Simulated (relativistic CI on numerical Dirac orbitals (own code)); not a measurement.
Radial Dirac CI calculation of W30+.

Command:

```sh
python run_levels.py task.json out
```

Input:

```
atom W  Z=74  charge=30  electrons=44
nucleus A=184  rms_radius_fm=5.3658
hamiltonian dirac-coulomb  breit=on  qed=on  c_scale=1
orbitals kli  potential=per-configuration
slater_scale 1
correlation none
mixing on
grid step=0.0125 r_max=4.8
scf mixing=0.4 start=green max_iterations=150 tolerance=2e-08 node_fill=0.5
configurations
  [Kr] 4d8
  [Ar] 3d10 4s2 4p5 4d9
  [Kr] 4d7 4f
end
```

Output:

```
SCF 1: [Kr] 4d8
 iter      energy (Ha)   residual   last orbital (Ha)
    1    -15493.539575   6.85e+00    -77.14387
    2    -15650.708830   3.65e+00    -60.34093
    3    -15706.851425   2.20e-01    -45.00864
    4    -15707.457964   1.36e-01    -45.53927
    5    -15707.402455   3.49e-03    -44.91883
    6    -15707.400429   4.06e-04    -44.91328
    7    -15707.400457   2.96e-05    -44.91026
    8    -15707.400484   3.34e-06    -44.91037
    9    -15707.400482   1.54e-06    -44.91037
   10    -15707.400481   2.52e-09    -44.91036
SCF 2: [Ar] 3d10 4s2 4p5 4d9
 iter      energy (Ha)   residual   last orbital (Ha)
    1    -15483.991819   6.85e+00    -77.14387
    2    -15642.496751   3.65e+00    -60.29648
    3    -15698.929955   2.23e-01    -44.96265
    4    -15699.545183   1.37e-01    -45.50462
    5    -15699.490736   3.93e-03    -44.88033
    6    -15699.488373   4.13e-04    -44.87337
    7    -15699.488416   4.22e-05    -44.87011
    8    -15699.488413   4.36e-05    -44.87012
    9    -15699.488449   1.33e-06    -44.87029
   10    -15699.488449   1.04e-06    -44.87029
   11    -15699.488448   8.74e-08    -44.87028
   12    -15699.488448   1.09e-08    -44.87028
SCF 3: [Kr] 4d7 4f
 iter      energy (Ha)   residual   last orbital (Ha)
    1    -15483.645661   6.84e+00    -70.90063
    2    -15642.659220   3.64e+00    -53.09611
    3    -15699.126652   2.31e-01    -37.67249
    4    -15699.794155   1.51e-01    -38.17802
    5    -15699.742867   4.45e-03    -37.52515
    6    -15699.739610   4.99e-04    -37.51440
    7    -15699.740096   7.72e-05    -37.51259
    8    -15699.740162   2.47e-06    -37.51293
    9    -15699.740161   1.67e-06    -37.51293
   10    -15699.740160   2.78e-08    -37.51292
   11    -15699.740160   1.35e-09    -37.51292
orbital energies (Ha): 3p3/2 -122.4762  3d3/2 -108.1965  3d5/2 -105.8630  4s -58.1386  4p1/2 -54.5019  4p3/2 -51.4759  4d3/2 -45.5339  4d5/2 -44.9104
configuration averages (Ha): Dirac-Coulomb, Breit, QED
  4p6 4d8                     -15707.400481   17.045196   11.668863
  4p5 4d9                     -15699.488448   17.009887   11.663887
  4p6 4d7 4f                  -15699.740160   17.021830   11.668916
levels: no., configuration, term, J, E (cm-1), weight
   1 4p6 4d8                3F   4                0.0  0.90
   2 4p6 4d8                1D   2            28972.5  0.49
   3 4p6 4d8                3P   0            88262.4  0.60
   4 4p6 4d8                3F   3           126887.7  1.00
   5 4p6 4d8                3P   2           156264.9  0.51
   6 4p6 4d8                3P   1           170753.3  1.00
   7 4p6 4d8                1G   4           176933.3  0.90
   8 4p6 4d8                3F   2           277838.2  0.54
   9 4p6 4d8                1S   0           359320.5  0.60
  10 4p5 4d9                1D*  2          1449502.2  0.45
  11 4p5 4d9                3F*  4          1450348.3  0.88
  12 4p5 4d9                3D*  3          1461817.6  0.54
  13 4p6 4d7 4f             5G*  5          1525432.3  0.44
  14 4p6 4d7 4f             3G*  4          1525472.8  0.26
lowest total energy -15679.269213 Ha
end: converged
```

Against the reference input this run has: node fill of the KLI weights 0.5. The reference run ends at -15679.258483 Ha with Breit and QED terms.

Run time about 0.22 s of CPU on one thread of Neoverse-V1 (shared host).
